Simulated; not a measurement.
All-electron atom: Ce4+ in [Kr] 4d9 5s2 5p6 6s1 (not the ground configuration).

Method: Dirac Kohn-Sham, OLYP, spin-unpolarised, spherical densities, finite nucleus; open shells are shared between the two j in proportion to 2j + 1; Fermi nuclear charge, rms radius 4.8771 fm; computed with a radial shooting solver on a logarithmic mesh with Libxc functionals.

Energy parts (eV):
total: -241106.44
kinetic: 258681.32
electron-nucleus: -584089.81
Hartree: 90044.37
exchange-correlation: -5742.33

Orbitals (lengths in bohr, moments of r in powers of bohr; r(max) is where P^2 peaks; r(90%) holds 90 % of the orbital's charge):
orbital	occ.	eigenvalue (eV)	r(90%)	r(max)	<1/r>
1s1/2	2	-40291.45	0.0443	0.01574	63.33
2s1/2	2	-6508.588	0.163	0.08923	14.93
2p1/2	2	-6149.383	0.145	0.06799	14.91
2p3/2	4	-5702.987	0.153	0.07324	13.51
3s1/2	2	-1453.378	0.409	0.2548	5.392
3p1/2	2	-1301.333	0.402	0.2415	5.306
3p3/2	4	-1213.438	0.419	0.2529	4.956
3d3/2	4	-947.9503	0.393	0.2031	4.822
3d5/2	6	-929.0386	0.398	0.2063	4.734
4s1/2	2	-341.6936	0.905	0.5908	2.257
4p1/2	2	-284.7681	0.941	0.5994	2.157
4p3/2	4	-265.3515	0.978	0.6231	2.044
4d3/2	3.6	-171.5001	1.08	0.6401	1.842
4d5/2	5.4	-168.0020	1.09	0.6477	1.814
5s1/2	2	-86.5401	2.01	1.317	0.9473
5p1/2	2	-69.1591	2.19	1.412	0.8650
5p3/2	4	-65.5430	2.27	1.465	0.8272
6s1/2	1	-31.6185	4.23	2.846	0.4330

The highest occupied level is 6s1/2 at -31.619 eV. The density falls to 0.001 e/bohr^3 at r = 4.05 bohr. The electron density at the nucleus is 3.831e+05 e/bohr^3.

Time and hardware: the run behind this took 0.17 s of wall time on one thread (processor not recorded).
